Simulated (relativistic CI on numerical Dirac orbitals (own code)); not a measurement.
Md XLIV: computed level list

Method of calculation: Dirac-Coulomb-Breit CI, separate exchange-only KLI orbitals for each configuration, model QED (radiative potential, 1s self-energy scaled to tabulated hydrogen-like ionisation energies), unscaled Slater integrals (own radial code, finite nucleus).

CI space (outside the closed core [Ar] 3d10): 4s2 4p6 4d10 4f12, 4s2 4p6 4d9 4f13, 4s2 4p6 4d10 4f11 5s, 4s2 4p6 4d8 4f14, 4s2 4p6 4d10 4f10 5s2, 4s2 4p6 4d10 4f11 5p, 4s2 4p5 4d10 4f13, 4s2 4p6 4d10 4f10 5s 5p, 4s2 4p6 4d9 4f12 5s, 4s2 4p4 4d10 4f14, 4s 4p6 4d10 4f13, 4s2 4p6 4d8 4f13 5s, 4s2 4p6 4d10 4f11 5f, 4s2 4p6 4d10 4f11 6p, 4p6 4d10 4f14, 4s 4p6 4d9 4f14. Levels of other configurations are missing.

The lowest level is 4s2 4p6 4d10 4f12 3H_6, with 94 % of that term; Hund's rules for 4s2 4p6 4d10 4f12 give 3H with J = 6, in agreement.

```csv
No.,Configuration,Term,J,E (cm⁻¹),%,Next component (%),jj configuration (%)
1,4s2 4p6 4d10 4f12,3H,6,0,94,6 1I,4f7/2^6 (98)
2,4s2 4p6 4d10 4f12,3F,4,14261,60,36 1G,4f7/2^6 (100)
3,4s2 4p6 4d10 4f12,1D,2,68758,53,26 3P,4f7/2^6 (98)
4,4s2 4p6 4d10 4f12,3P,0,156757,61,39 1S,4f7/2^6 (97)
5,4s2 4p6 4d10 4f12,3H,5,161762,100,,4f5/2^5 4f7/2^7 (100)
6,4s2 4p6 4d10 4f12,1G,4,179668,37,36 3F,4f5/2^5 4f7/2^7 (100)
7,4s2 4p6 4d10 4f12,3F,3,184613,100,,4f5/2^5 4f7/2^7 (100)
8,4s2 4p6 4d10 4f12,3P,2,233430,58,41 3F,4f5/2^5 4f7/2^7 (95)
9,4s2 4p6 4d10 4f12,1I,6,247376,94,6 3H,4f5/2^5 4f7/2^7 (98)
10,4s2 4p6 4d10 4f12,3P,1,266904,100,,4f5/2^5 4f7/2^7 (100)
11,4s2 4p6 4d10 4f12,3H,4,338922,69,27 1G,4f5/2^4 4f7/2^8 (100)
12,4s2 4p6 4d10 4f12,1D,2,387268,45,38 3F,4f5/2^4 4f7/2^8 (97)
13,4s2 4p6 4d10 4f12,1S,0,503399,61,39 3P,4f5/2^4 4f7/2^8 (97)
14,4s2 4p6 4d10 4f11 5s,5I°,8,2499490,80,19 3K°,4f7/2^5 5s (95)
15,4s2 4p6 4d10 4f11 5s,3I°,7,2519923,57,21 5I°,4f7/2^5 5s (96)
16,4s2 4p6 4d10 4f11 5s,3G°,5,2544840,45,37 5F°,4f7/2^5 5s (99)
17,4s2 4p6 4d10 4f11 5s,3F°,4,2556117,24,24 1G°,4f7/2^5 5s (99)
18,4s2 4p6 4d10 4f11 5s,3H°,6,2561003,50,39 5G°,4f7/2^5 5s (96)
19,4s2 4p6 4d10 4f11 5s,1H°,5,2573772,27,26 3H°,4f7/2^5 5s (95)
20,4s2 4p6 4d10 4f11 5s,3P°,2,2575331,39,23 3D°,4f7/2^5 5s (98)
21,4s2 4p6 4d10 4f11 5s,3D°,1,2580953,40,23 1P°,4f7/2^5 5s (99)
22,4s2 4p6 4d10 4f11 5s,3D°,3,2623666,61,14 5D°,4f7/2^5 5s (94)
23,4s2 4p6 4d10 4f11 5s,3D°,2,2630862,34,32 1D°,4f7/2^5 5s (93)
24,4s2 4p6 4d10 4f11 5s,3F°,4,2648942,47,20 5D°,4f7/2^5 5s (92)
25,4s2 4p6 4d10 4f11 5s,3F°,3,2658355,27,25 1F°,4f7/2^5 5s (92)
26,4s2 4p6 4d10 4f11 5s,5I°,7,2662992,71,23 3I°,4f5/2^5 4f7/2^6 5s (97)
27,4s2 4p6 4d10 4f11 5s,5I°,6,2671212,52,39 3I°,4f5/2^5 4f7/2^6 5s (97)
28,4s2 4p6 4d10 4f11 5s,5F°,5,2703249,37,25 3H°,4f5/2^5 4f7/2^6 5s (98)
29,4s2 4p6 4d10 4f11 5s,3H°,4,2704718,32,26 5F°,4f5/2^5 4f7/2^6 5s (98)
30,4s2 4p6 4d10 4f11 5s,5G°,6,2712172,40,31 3H°,4f5/2^5 4f7/2^6 5s (97)
31,4s2 4p6 4d10 4f11 5s,5F°,4,2720142,31,28 3F°,4f5/2^5 4f7/2^6 5s (98)
32,4s2 4p6 4d10 4f11 5s,5G°,5,2722280,27,22 1H°,4f5/2^5 4f7/2^6 5s (95)
33,4s2 4p6 4d10 4f11 5s,3G°,3,2722475,34,32 5F°,4f5/2^5 4f7/2^6 5s (99)
34,4s2 4p6 4d10 4f11 5s,5S°,2,2722854,49,21 3D°,4f5/2^5 4f7/2^6 5s (98)
35,4s2 4p6 4d10 4f11 5s,3K°,8,2724351,61,19 5I°,4f5/2^5 4f7/2^6 5s (93)
36,4s2 4p6 4d10 4f11 5s,3K°,7,2733023,34,23 1K°,4f5/2^5 4f7/2^6 5s (95)
37,4s2 4p6 4d10 4f11 5s,3S°,1,2733124,44,27 5F°,4f5/2^5 4f7/2^6 5s (99)
38,4s2 4p6 4d10 4f11 5s,5G°,5,2741311,42,32 3G°,4f5/2^5 4f7/2^6 5s (96)
39,4s2 4p6 4d10 4f11 5s,3G°,4,2751268,35,32 5G°,4f5/2^5 4f7/2^6 5s (97)
40,4s2 4p6 4d10 4f11 5s,3D°,3,2751697,49,23 3F°,4f5/2^5 4f7/2^6 5s (96)
41,4s2 4p6 4d10 4f11 5s,1D°,2,2758695,36,22 3D°,4f5/2^5 4f7/2^6 5s (95)
42,4s2 4p6 4d10 4f11 5s,3P°,0,2760656,77,23 5D°,4f5/2^5 4f7/2^6 5s (99)
43,4s2 4p6 4d10 4f11 5s,3P°,1,2766823,48,26 1P°,4f5/2^5 4f7/2^6 5s (99)
44,4s2 4p6 4d10 4f11 5s,3I°,7,2770128,67,19 1K°,4f5/2^5 4f7/2^6 5s (99)
45,4s2 4p6 4d10 4f11 5s,3I°,6,2770948,53,26 3K°,4f5/2^5 4f7/2^6 5s (97)
46,4s2 4p6 4d10 4f11 5s,1I°,6,2780239,46,34 3H°,4f5/2^5 4f7/2^6 5s (97)
47,4s2 4p6 4d10 4f11 5s,3I°,5,2780805,48,23 3H°,4f5/2^5 4f7/2^6 5s (97)
48,4s2 4p6 4d10 4f11 5s,3L°,9,2782257,100,,4f5/2^5 4f7/2^6 5s (100)
49,4s2 4p6 4d10 4f11 5s,5D°,4,2782844,62,16 3G°,4f5/2^5 4f7/2^6 5s (95)
50,4s2 4p6 4d10 4f11 5s,5D°,2,2783505,33,23 3F°,4f5/2^5 4f7/2^6 5s (97)
51,4s2 4p6 4d10 4f11 5s,3D°,1,2787117,60,15 5D°,4f5/2^5 4f7/2^6 5s (96)
52,4s2 4p6 4d10 4f11 5s,3D°,2,2790244,34,20 5G°,4f5/2^5 4f7/2^6 5s (95)
53,4s2 4p6 4d10 4f11 5s,1L°,8,2791037,51,48 3L°,4f5/2^5 4f7/2^6 5s (100)
54,4s2 4p6 4d10 4f11 5s,3G°,3,2792616,20,18 3F°,4f5/2^5 4f7/2^6 5s (97)
55,4s2 4p6 4d10 4f11 5s,3D°,3,2799655,55,13 3G°,4f5/2^5 4f7/2^6 5s (91)
56,4s2 4p6 4d10 4f11 5s,3H°,4,2827837,62,19 3G°,4f5/2^5 4f7/2^6 5s (90)
57,4s2 4p6 4d10 4f11 5s,3H°,5,2829657,32,30 3G°,4f5/2^5 4f7/2^6 5s (92)
58,4s2 4p6 4d10 4f11 5s,5I°,6,2847901,34,34 3I°,4f5/2^4 4f7/2^7 5s (97)
59,4s2 4p6 4d10 4f11 5s,5I°,5,2848316,49,15 3H°,4f5/2^4 4f7/2^7 5s (93)
60,4s2 4p6 4d10 4f11 5s,3G°,3,2868222,77,7 3F°,4f5/2^5 4f7/2^6 5s (77)
61,4s2 4p6 4d10 4f11 5s,3G°,4,2868526,40,18 1G°,4f5/2^4 4f7/2^7 5s (55)
62,4s2 4p6 4d10 4f11 5s,3G°,4,2874611,30,29 1G°,4f5/2^4 4f7/2^7 5s (55)
63,4s2 4p6 4d10 4f11 5s,3I°,5,2875471,38,34 3G°,4f5/2^4 4f7/2^7 5s (96)
64,4s2 4p6 4d10 4f11 5s,5F°,2,2901453,37,20 3D°,4f5/2^4 4f7/2^7 5s (96)
65,4s2 4p6 4d10 4f11 5s,3D°,3,2902108,30,27 5F°,4f5/2^4 4f7/2^7 5s (92)
66,4s2 4p6 4d10 4f11 5s,5F°,1,2910199,34,19 3S°,4f5/2^4 4f7/2^7 5s (96)
67,4s2 4p6 4d10 4f11 5s,3F°,2,2911997,34,24 3P°,4f5/2^4 4f7/2^7 5s (98)
68,4s2 4p6 4d10 4f11 5s,3K°,7,2914781,35,33 3I°,4f5/2^4 4f7/2^7 5s (97)
69,4s2 4p6 4d10 4f11 5s,3K°,6,2915092,56,23 3I°,4f5/2^4 4f7/2^7 5s (96)
70,4s2 4p6 4d10 4f11 5s,3G°,3,2916086,57,16 3F°,4f5/2^4 4f7/2^7 5s (88)
```

Energies count from the lowest computed level; ° marks odd parity. Filled j subshells are mostly left out of the jj labels.

The mean weight of the leading LS term, summed over parents, in these 70 levels is 51 %, and that of the leading jj configuration (from the same eigenvectors) 95 %, so jj coupling describes them better and the LS labels are nominal.

At this charge energies of transitions that change n are usually good to better than 1 %, and those within a shell (Δn = 0) to a few per cent.

LS names give the leading component of a level, which can be under half, so a name can repeat, a term be missing and a line seem to break the LS rules.

Time and hardware: the calculation behind this took 3.7 s on one thread (processor not recorded).
